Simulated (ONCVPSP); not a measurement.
Pseudopotential generation for Ni: ONCV, LDA (Perdew-Zunger), scalar-relativistic.

ONCVPSP 4.0.1 was run on this input:

```
# ATOM AND REFERENCE CONFIGURATION
# atsym  z   nc   nv     iexc    psfile
  Ni 28.00    3    3        3      upf
#
#   n    l    f
    1    0    2.00
    2    0    2.00
    2    1    6.00
    3    0    2.00
    3    1    6.00
    3    2    8.00
#
# PSEUDOPOTENTIAL AND OPTIMIZATION
# lmax
    2
#
#   l,   rc,      ep,       ncon, nbas, qcut
    0    1.05    0.00    5    9    9.30
    1    0.75    0.00    4    9    9.00
    2    1.70    0.00    3    8    8.80
#
# LOCAL POTENTIAL
# lloc, lpopt,  rc(5),   dvloc0
    4    2    0.65    3.00
#
# VANDERBILT-KLEINMAN-BYLANDER PROJECTORs
# l, nproj, debl
    0    1    2.90
    1    3    2.20
    2    2    0.40
#
# MODEL CORE CHARGE
# icmod, fcfact, rcfact
    0    0.00    0.00
#
# LOG DERIVATIVE ANALYSIS
# epsh1, epsh2, depsh
   -6.00    5.00    0.04
#
# OUTPUT GRID
# rlmax, drl
    6.00    0.01
#
# TEST CONFIGURATIONS
# ncnf
    4
# nvcnf
#   n    l    f
    4
    3    0    2.00
    3    1    6.00
    3    2    8.00
    4    0    2.00
#
    4
    3    0    2.00
    3    1    6.00
    3    2    8.00
    4    0    1.00
#
    3
    3    0    2.00
    3    1    6.00
    3    2    7.00
#
    5
    3    0    2.00
    3    1    6.00
    3    2    7.00
    4    0    2.00
    4    1    1.00
#
```

Command:

```bash
oncvpsp.x < Ni.dat > Ni.out
```

Resulting log (shortened: citation, most of the input echo, consistency checks and plot data are left out):

```
ONCVPSP  (Optimized Norm-Conservinng Vanderbilt PSeudopotential)
scalar-relativistic version 4.0.1

#   n    l    f        energy (Ha)
    1    0    2.00    -3.0189883E+02
    2    0    2.00    -3.6723055E+01
    2    1    6.00    -3.1738735E+01
    3    0    2.00    -4.7874824E+00
    3    1    6.00    -3.3460456E+00
    3    2    8.00    -1.0549511E+00

Reference configufation results
  iterations    26
  all-electron total energy (Ha)   -1.51705432D+03

Begin loop to  construct optimized pseudo wave functions
and semi-local pseudopoentials for all angular momenta

Calculating optimized projector #   1

 for l=   0

    Fraction of norm inside rc  0.867237
    Optimizing pswf for qcut=   9.28 a_B^-1,  ecut=  43.10 Ha
    Residual kinetic energy error=  1.63D-03 Ha

    Energy error per electron        Cutoff
         Ha          eV             Ha
         0.01000     0.27211       33.94
         0.00100     0.02721       60.10
         0.00010     0.00272      191.32
         0.00001     0.00027      220.29

WARNING wellstate: negative energy specified for n= 4 l=  1
WARNING scattering state with energy  0.25000000
WARNING will be used for the first projector

   Wellstate for l =  1  n =  5
     eigenvalue =   0.2500
     asymptotic potential =   0.7500
     half-point radius =  4.0892

   Wellstate for l =  1  n =  5
     eigenvalue =   2.4500
     asymptotic potential =   2.9500
     half-point radius =  1.8966

Calculating optimized projector #   1

 for l=   1

    Fraction of norm inside rc  0.517526
    Optimizing pswf for qcut=   9.02 a_B^-1,  ecut=  40.71 Ha
    Residual kinetic energy error=  1.63D-03 Ha

    Energy error per electron        Cutoff
         Ha          eV             Ha
         0.01000     0.27211       30.58
         0.00100     0.02721       77.00
         0.00010     0.00272      436.72
         0.00001     0.00027      507.20

Calculating optimized projector #   2

 for l=   1

    Fraction of norm inside rc  0.020105
    Optimizing pswf for qcut=   9.02 a_B^-1,  ecut=  40.71 Ha
    Residual kinetic energy error=  1.11D-04 Ha

    Energy error per electron        Cutoff
         Ha          eV             Ha
         0.01000     0.27211       21.71
         0.00100     0.02721       30.84
         0.00010     0.00272       43.73
         0.00001     0.00027      367.57

Calculating optimized projector #   3

 for l=   1

    Fraction of norm inside rc  0.023269
    Optimizing pswf for qcut=   9.02 a_B^-1,  ecut=  40.71 Ha
    Residual kinetic energy error=  2.09D-04 Ha

    Energy error per electron        Cutoff
         Ha          eV             Ha
         0.01000     0.27211       24.66
         0.00100     0.02721       33.71
         0.00010     0.00272       65.75
         0.00001     0.00027      265.47

WARNING wellstate: negative energy specified for n= 4 l=  2
WARNING scattering state with energy  0.25000000
WARNING will be used for the first projector

   Wellstate for l =  2  n =  5
     eigenvalue =   0.2500
     asymptotic potential =   0.7500
     half-point radius =  6.1297

Calculating optimized projector #   1

 for l=   2

    Fraction of norm inside rc  0.904956
    Optimizing pswf for qcut=   8.81 a_B^-1,  ecut=  38.82 Ha
    Residual kinetic energy error=  9.15D-06 Ha

    Energy error per electron        Cutoff
         Ha          eV             Ha
         0.01000     0.27211       27.23
         0.00100     0.02721       31.79
         0.00010     0.00272       35.15
         0.00001     0.00027       39.90

Calculating optimized projector #   2

 for l=   2

    Fraction of norm inside rc  0.051256
    Optimizing pswf for qcut=   8.81 a_B^-1,  ecut=  38.82 Ha
    Residual kinetic energy error=  9.29D-06 Ha

    Energy error per electron        Cutoff
         Ha          eV             Ha
         0.01000     0.27211       24.18
         0.00100     0.02721       30.19
         0.00010     0.00272       34.68
         0.00001     0.00027       39.49

Construct Vanderbilt / Kleinmman-Bylander projectors

B matrix Hermiticity error, ll=   1
   1   2   -3.5386E-04
   1   3   -6.7638E-04
   2   3   -6.0558E-05

  Orthonormal projector coefficients -7.7389E+02  6.2012E+00  2.4583E+00

B matrix Hermiticity error, ll=   2
   1   2   -9.0121E-05

  Orthonormal projector coefficients -4.0252E+00 -3.0320E+00

Pseudoatom total energy -159.835042

Diagnostic tests using Vanderbilt-Kleinman-Bylander pseudopotentials
  1 or more projectors used as specified by nproj input data

   l    rcore       rmatch      e in        delta e   norm test  slope test

   0   1.0512465   1.0831647  -4.7874824  -0.0000134   0.9999933   0.9999994

   1   0.7519997   0.7748320  -3.3460456  -0.0000667   1.0002062   1.0003155
   1   0.7519997   0.7748320   0.2500000   0.0000736   1.0005584   1.0005584
   1   0.7519997   0.7748320   2.4500000   0.0000863   1.0006877   1.0006877

   2   1.7066364   1.7584536  -1.0549511  -0.0000373   1.0000551   1.0000323
   2   1.7066364   1.7584536   0.2500000  -0.0000748   1.0002448   1.0002448

 Testing for bound ghosts
   n   l    E NL Schr. Eq   E Basis Diag.   E Cutoff

   1   0       -4.787496       -4.787459    238.16

       1                     -286.857681    882.51  WARNING - GHOST(-)
   2   1       -3.346112       -3.334600    882.51

   3   2       -1.054988       -1.054821    118.56

 Testing for highly-localized positive-energy ghosts
       l    <radius>/rc     E Basis Diag.   E Cutoff

Test configuration 0

   n   l     f        eae           eps        diff
   1   0  2.0000 -301.89883254
   2   0  2.0000  -36.72305522
   2   1  6.0000  -31.73873544
   3   0  2.0000   -4.78748240   -4.78749582   -1.34D-05
   3   1  6.0000   -3.34604564   -3.34611229   -6.67D-05
   3   2  8.0000   -1.05495113   -1.05498844   -3.73D-05

    Total energies and differences
      AE_ref= -1.51705432D+03  AE_tst= -1.51705432D+03  dif=  0.00D+00
      PS_ref= -1.59835042D+02  PS_tst= -1.59835042D+02  dif= -4.42D-11
      PSP excitation error=  4.42D-11

Test configuration 1

   n   l     f        eae           eps        diff
   1   0  2.0000 -301.16582000
   2   0  2.0000  -36.00848393
   2   1  6.0000  -31.02256748
   3   0  2.0000   -4.06073541   -4.04654570    1.42D-02
   3   1  6.0000   -2.61863868   -2.60557841    1.31D-02
   3   2  8.0000   -0.33581159   -0.32341261    1.24D-02
   4   0  2.0000   -0.21557293   -0.21990906   -4.34D-03

    Total energies and differences
      AE_ref= -1.51705432D+03  AE_tst= -1.51805612D+03  dif= -1.00D+00
      PS_ref= -1.59835042D+02  PS_tst= -1.60854365D+02  dif= -1.02D+00
      PSP excitation error=  1.75D-02

Test configuration 2

   n   l     f        eae           eps        diff
   1   0  2.0000 -301.50534116
   2   0  2.0000  -36.34081074
   2   1  6.0000  -31.35551859
   3   0  2.0000   -4.39845196   -4.38983998    8.61D-03
   3   1  6.0000   -2.95674424   -2.94886544    7.88D-03
   3   2  8.0000   -0.67107991   -0.66381124    7.27D-03
   4   0  1.0000   -0.49657361   -0.50504852   -8.47D-03

    Total energies and differences
      AE_ref= -1.51705432D+03  AE_tst= -1.51770330D+03  dif= -6.49D-01
      PS_ref= -1.59835042D+02  PS_tst= -1.60495169D+02  dif= -6.60D-01
      PSP excitation error=  1.12D-02

Test configuration 3

   n   l     f        eae           eps        diff
   1   0  2.0000 -302.65057524
   2   0  2.0000  -37.49552245
   2   1  6.0000  -32.50914165
   3   0  2.0000   -5.51503830   -5.50427346    1.08D-02
   3   1  6.0000   -4.06561885   -4.05612104    9.50D-03
   3   2  7.0000   -1.74135073   -1.72277020    1.86D-02

    Total energies and differences
      AE_ref= -1.51705432D+03  AE_tst= -1.51566527D+03  dif=  1.39D+00
      PS_ref= -1.59835042D+02  PS_tst= -1.58453478D+02  dif=  1.38D+00
      PSP excitation error=  7.49D-03

Test configuration 4

psatom: WARNING lschvkbb convergence error n,l,iter=   3   1  51
ea(ii),et,emin,emax -1.356952E-01 -1.221257E-01 -1.221257E-01 -1.221257E-01
run_config: WARNING for fully non-local PS atom, stg. 2
 WARNING no output for configuration 5
```

Note: ghosts flagged at negative energy: p at -7805.8 eV; no localised positive-energy state flagged. A true bound ghost makes a file unfit for plane-wave use.

The run took about 4.8 s on one core of a shared server CPU.
